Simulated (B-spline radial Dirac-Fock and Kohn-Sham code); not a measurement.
EELS cross sections of the Mt M4 (3d3/2) edge

System: the free meitnerium atom in the configuration [Rn] 5f14 6d7 7s2 (predicted ground configuration). These are calculated numbers from an atomic code on a B-spline grid; the model is the first Born approximation with generalised oscillator strengths from a Dirac-Hartree-Slater potential (longitudinal and transverse terms; continuum final states only, so no white lines or fine structure). The edge is taken at 6126.5 eV (orbital energy of the model).

Generalised oscillator strength df/dE of the whole subshell in 10⁻³ per eV, against momentum transfer:

```
q (1/a₀)  1 eV above  6 eV above  10 eV above  50 eV above
  0.0400      0.0350      0.0847        0.195        0.824
  0.0695      0.0350      0.0847        0.195        0.824
   0.121      0.0350      0.0847        0.195        0.824
   0.210      0.0350      0.0847        0.195        0.824
   0.365      0.0351      0.0848        0.195        0.824
   0.634      0.0352      0.0849        0.195        0.823
    1.10      0.0355      0.0851        0.195        0.821
    1.91      0.0365      0.0860        0.195        0.816
    3.33      0.0392      0.0886        0.195        0.799
    5.78      0.0467      0.0953        0.193        0.746
    10.0      0.0604       0.106        0.181        0.591
    17.5      0.0535      0.0825        0.115        0.268
    30.3      0.0162      0.0197       0.0236       0.0417
```

As q goes to zero the values tend to the optical oscillator strength. At 50 eV above the edge the largest value on this grid is at q = 0.0400 per a₀; a free electron at rest would take up the loss of 6177 eV at q = 21.3 per a₀, where the Bethe ridge forms once the loss is well above the edge energy.
